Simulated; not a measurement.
Exchange energies: the exact (Fock) value of the Kohn-Sham orbitals and density-functional approximations, as 100 (|E| - |E exact|)/|E exact|, negative where the magnitude is too small. Species: Gd3+ [Xe] 4f7; Fr4+ [Hg] 6p3; Sr36+ [He]. Calculated with a radial shooting solver on a logarithmic mesh with Libxc functionals: non-relativistic Kohn-Sham, exchange-only LDA, spin-polarised, spherical densities, point nucleus. Every spin shell is full or empty, so the densities are truly spherical. Functionals are evaluated on that one density, not self-consistently.

functional           Gd3+      Fr4+     Sr36+
exact (hartree)  -235.622  -393.108  -23.4928
LDA                 -4.20     -3.70    -14.21
PBE                 -0.28     -0.37     -2.05
PBEsol              -1.92     -1.77     -6.30
revPBE              -0.16     -0.29     -0.59
RPBE                -0.12     -0.26     -0.37
PW86                -0.19     -0.45     -0.31
OPTX                +1.68     +1.96     -0.58
B86b                +0.11     -0.04     -1.11
APBE                +0.39     +0.19     -0.52
TPSS                -0.26     -0.48     +0.02
revTPSS             -0.82     -0.93     +0.02
TASK                -1.97     -1.78     +0.02

Timing: 3 timed runs behind this took 0.04 to 0.28 s of wall time each, on one thread (processor not recorded).
